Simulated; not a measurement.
System: boronic acid, sum formula H₃BO₂, charge 0, multiplicity 1. SMILES: OBO

Atoms: B1, O2, O3, H4, H5, H6. Bonds: B1-O2, B1-O3, B1-H4, O2-H5, O3-H6.

Optimised bond lengths (Å) and angles (degrees) at several levels: HF/def2-TZVP with the program; PBE/def2-TZVP with the program; r2SCAN/def2-TZVP with the program; B3LYP-D3(BJ)/def2-TZVP with the program; PBE0/def2-TZVP with the program; wB97X-V/def2-TZVP with the program; MP2/def2-TZVP with the program.

| coordinate | HF/def2-TZVP | PBE/def2-TZVP | r2SCAN/def2-TZVP | B3LYP-D3(BJ)/def2-TZVP | PBE0/def2-TZVP | wB97X-V/def2-TZVP | MP2/def2-TZVP |
|---|---|---|---|---|---|---|---|
| B1-O2 | 1.345 | 1.365 | 1.357 | 1.357 | 1.353 | 1.360 | 1.361 |
| B1-O3 | 1.355 | 1.376 | 1.368 | 1.367 | 1.364 | 1.370 | 1.372 |
| B1-H4 | 1.192 | 1.204 | 1.197 | 1.193 | 1.198 | 1.199 | 1.193 |
| O2-H5 | 0.943 | 0.975 | 0.966 | 0.965 | 0.963 | 0.964 | 0.967 |
| O3-H6 | 0.940 | 0.970 | 0.961 | 0.961 | 0.958 | 0.960 | 0.963 |
| O2-B1-O3 | 119.5 | 119.3 | 119.1 | 119.4 | 119.3 | 119.1 | 119.3 |
| O2-B1-H4 | 118.7 | 118.1 | 118.5 | 118.4 | 118.4 | 118.6 | 118.4 |
